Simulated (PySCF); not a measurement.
This PySCF input asks for the NMR shieldings of `CSCO[SiH2]O[SiH3]`, C₂H₁₀O₂SSi₂; the geometry comes from GFN2-xTB.

```python
import basis_set_exchange as bse
import numpy as np
from pyscf import gto, dft
from pyscf.prop import nmr

atoms = """
C    -2.885996    0.624523   -0.508645
S    -2.524317   -1.144302   -0.323869
C    -1.309399   -1.028838    1.026229
O    -0.159622   -0.373555    0.673974
Si    0.764434   -0.648198   -0.637735
O     2.018308    0.331652   -0.421023
Si    3.366235    0.920628    0.256973
H    -3.430266    0.974558    0.364270
H    -1.948844    1.161210   -0.623611
H    -3.494748    0.734918   -1.399203
H    -1.779590   -0.494093    1.856552
H    -1.112801   -2.066457    1.314278
H     0.135342   -0.178635   -1.864957
H     1.196872   -2.041268   -0.675247
H     3.377251    2.327632   -0.134493
H     4.473439    0.161197   -0.322214
H     3.306705    0.751057    1.707735
"""
names = dict.fromkeys(["C", "S", "O", "Si", "H"], "pcSseg-1")
basis = {el: gto.basis.parse(bse.get_basis(n, elements=[el], fmt="nwchem")) for el, n in names.items()}
mol = gto.M(atom=atoms, basis=basis, charge=0, verbose=0)
mf = dft.RKS(mol, xc="PBE0")
mf.grids.level = 2
mf.grids.alignment = dft.numint.BLKSIZE   # the property module wants whole blocks of grid points
mf.conv_tol = 1e-9
mf.kernel()

calc = nmr.RKS(mf)   # GIAO
C = mf.mo_coeff
Co = C[:, mf.mo_occ > 0]
resp = mf.gen_response(singlet=True, hermi=2)
def vind(x):   # induced exchange potential for any number of trial vectors
    d = np.einsum("pi,xij,qj->xpq", C, 2 * x.reshape(-1, C.shape[1], Co.shape[1]), Co, optimize=True)
    return np.einsum("xpq,pi,qj->xij", resp(d - d.transpose(0, 2, 1)), C, Co, optimize=True).ravel()
mo1, _ = nmr.rhf.solve_mo1(calc, with_cphf=vind)
sigma = calc.kernel(mo1)
for i, s in enumerate(sigma):   # ppm
    print("%2d %-2s %9.2f" % (i, mol.atom_pure_symbol(i), np.trace(s) / 3))
```

**Question.** What does it print?

**Answer.** 
```
 0 C     169.96
 1 S     494.77
 2 C     116.34
 3 O     280.18
 4 Si    390.92
 5 O     310.82
 6 Si    392.94
 7 H      29.51
 8 H      29.01
 9 H      29.77
10 H      26.72
11 H      26.62
12 H      26.69
13 H      26.78
14 H      26.59
15 H      26.55
16 H      26.57
```

These numbers come from an equivalent density-fitted implementation of the same equations, which agrees with the script to about 0.01 ppm for H and up to a few tenths of a ppm for heavy atoms, so last digits may differ.

**Question.** Turn these shieldings into chemical shifts. Scale: ¹³C (σ = 186.93 ppm), ²⁹Si (σ = 349.16 ppm), ¹H (σ = 31.72 ppm) against TMS; ³³S (σ = 503.73 ppm) against CS2; ¹⁷O (σ = 336.08 ppm) vs H2O (reference shieldings calculated alike).

**Answer.** Averaging equivalent atoms: C 2: 70.6; C 0: 17.0; S 1: 9; O 3: 55.9; O 5: 25.3; Si 4: -41.8; Si 6: -43.8; H 14/15/16: 5.15; H 10/11: 5.04; H 12/13: 4.98; H 7/8/9: 2.29 ppm. Experimental scales use liquid or dissolved standards, which lie at an offset from isolated H2O (liquid H2O: subtract about 36 ppm).

Size and cost of the density-fitted run: 190 basis functions, 110 s wall time on 1 thread of an Intel Xeon, shared host; peak memory 0.85 GiB.
